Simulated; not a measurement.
The numbers below are computed, except where a source is named.
In4+, configuration [Kr] 4d7 5s2 (not the ground configuration). Level of theory: scalar-relativistic Kohn-Sham, BLYP, spin-unpolarised, spherical densities, finite nucleus; Fermi nuclear charge, rms radius 4.6156 fm (a radial shooting solver on a logarithmic mesh with Libxc functionals).

X-ray form factor f0, the Fourier transform of the density (f0(0) = 45):

sin(theta)/lambda (1/angstrom)  f0 (electrons)
0.05                                    44.498
0.1                                     43.090
0.15                                    41.025
0.2                                     38.601
0.25                                    36.073
0.3                                     33.611
0.4                                     29.193
0.5                                     25.582
0.6                                     22.735
0.8                                     18.760
1                                       15.982
1.25                                    13.040
1.5                                     10.489
2                                        7.100

Time and hardware: the run behind this took 0.11 s on one thread (processor not recorded).
